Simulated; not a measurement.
Question: All-electron atom: Bk74+ in [Ar] 3d5. All-electron calculation, non-relativistic Kohn-Sham, LB94 model potential, spin-polarised, spherical densities, point nucleus; open shells are filled with parallel spins first (spin-orbit coupling, left out, can overturn this in heavy ions); relativity is left out, which matters for an element this heavy. Program: a radial shooting solver on a logarithmic mesh with Libxc functionals. Some entries of the table are withheld. Estimate them.

orbital,occ.,eigenvalue (hartree),r(max) (bohr)
1s down,1,-4340.887,0.01035
1s up,1,-4340.834,0.01035
2s up,1,-930.2612,0.05573
2s down,1,-930.0156,0.05571
2p up,3,-909.8792,0.04309
2p down,3,-909.8299,0.04308
3s up,1,(1),(2)
3s down,1,(3),(4)
3p up,3,-361.7756,0.1366
3p down,3,-360.2962,0.1367
3d up,5,-346.5256,0.1052
3d down,0,-345.0661,0.1049

Answer: 
(1) 3s up eigenvalue (hartree): -370.7113
(2) 3s up r(max) (bohr): 0.1465
(3) 3s down eigenvalue (hartree): -369.3430
(4) 3s down r(max) (bohr): 0.1466

Time and hardware: the run behind this took 0.13 s of wall time on one thread (processor not recorded).
